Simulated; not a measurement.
Results of a calculation; reference values are marked as such.
Mt, 109 electrons, occupied as [Rn] 5f14 6d7 7s2 (a chosen configuration; the ground configuration is not known). Code: a radial shooting solver on a logarithmic mesh with Libxc functionals. Model: scalar-relativistic Kohn-Sham, LDA (Slater exchange, Perdew-Wang correlation), spin-polarised, spherical densities, finite nucleus; open shells are filled with parallel spins first (spin-orbit coupling, left out, can overturn this in heavy ions); Fermi nuclear charge, rms radius 6.02 fm (estimated from 0.836 A^(1/3) + 0.57 fm).

Local quantities along the radius. ELF = 1/(1 + alpha^2) is the electron localisation function; alpha = (tau - tau_W)/tau_unif compares the Pauli kinetic energy density with that of the uniform gas (summed over spins); 4 pi r^2 rho is in e/bohr. tau is taken from the large components.

r (bohr)	ELF	alpha	4 pi r^2 rho
0.0004619	1.000	0.01108	24.58
0.000542	1.000	0.01210	29.59
0.000631	1.000	0.01326	35.14
0.0007405	1.000	0.01471	41.90
0.000862	1.000	0.01637	49.28
0.001012	1.000	0.01850	58.12
0.001187	1.000	0.02115	68.09
0.001382	0.999	0.02431	78.58
0.001622	0.999	0.02854	90.61
0.001888	0.999	0.03375	102.8
0.002216	0.998	0.04102	116.1
0.002579	0.997	0.05035	128.7
0.003027	0.996	0.06397	141.5
0.003552	0.993	0.08350	152.8
0.004135	0.988	0.1106	161.4
0.004853	0.977	0.1534	167.4
0.005649	0.956	0.2157	169.5
0.00663	0.908	0.3179	167.7
0.00778	0.814	0.4779	162.2
0.009057	0.670	0.7018	154.9
0.01063	0.497	1.007	147.3
0.01237	0.377	1.286	143.2
0.01452	0.334	1.411	145.2
0.01704	0.381	1.276	155.9
0.01984	0.494	1.012	173.9
0.02328	0.634	0.7600	197.0
0.0271	0.725	0.6157	216.4
0.0318	0.753	0.5725	226.3
0.03702	0.707	0.6436	221.2
0.04345	0.570	0.8681	203.5
0.05099	0.405	1.211	184.8
0.05936	0.349	1.367	179.3
0.06965	0.441	1.127	192.4
0.08109	0.599	0.8178	213.9
0.09516	0.693	0.6655	224.6
0.1117	0.650	0.7337	208.4
0.13	0.478	1.045	176.5
0.1526	0.337	1.404	152.7
0.1776	0.414	1.189	155.6
0.2084	0.617	0.7879	171.1
0.2426	0.705	0.6471	168.3
0.2847	0.634	0.7593	135.2
0.3341	0.404	1.215	93.29
0.389	0.292	1.556	70.98
0.4565	0.459	1.086	68.50
0.5314	0.629	0.7687	69.72
0.6236	0.629	0.7678	62.19
0.7318	0.536	0.9303	48.07
0.852	0.462	1.080	35.48
0.9998	0.461	1.082	25.91
1.164	0.500	0.9992	19.33
1.366	0.513	0.9736	13.85
1.603	0.482	1.038	9.602
1.866	0.449	1.108	6.683
2.19	0.440	1.128	4.516
2.549	0.441	1.126	3.009
2.992	0.414	1.190	1.816
3.483	0.339	1.397	1.007
4.087	0.216	1.907	0.4665
4.796	0.097	3.057	0.1803
5.583	0.031	5.629	0.06028
6.552	0.006	12.89	0.01511
7.628	0.001	34.35	0.003180
8.951	0.000	120.1	0.0004633

On this mesh the ELF has minima near r = 0.015, 0.059, 0.15, 0.39, 1.00 bohr, which separate the shells, and maxima near 0.032 (0.75), 0.095 (0.69), 0.24 (0.70), 0.62 (0.63), 1.4 (0.51), 2.5 (0.44).

Self-consistent cycle (total energy in hartree, residual of the potential): 1: -43568.12399, 2e+01; 2: -43572.56870, 1e+01; 3: -43569.95232, 2e+00; 4: -43568.84050, 2e-01; 5: -43568.81981, 1e-02; 6: -43568.82087, 3e-03; 7: -43568.82176, 2e-03; 8: -43568.82185, 8e-04; 9: -43568.82185, 2e-04; 10: -43568.82185, 5e-06; 11: -43568.82185, 8e-06; 12: -43568.82185, 6e-08; 13: -43568.82185, 2e-08; 14: -43568.82185, 3e-09.

The run behind this took 0.48 s on one thread (processor not recorded).
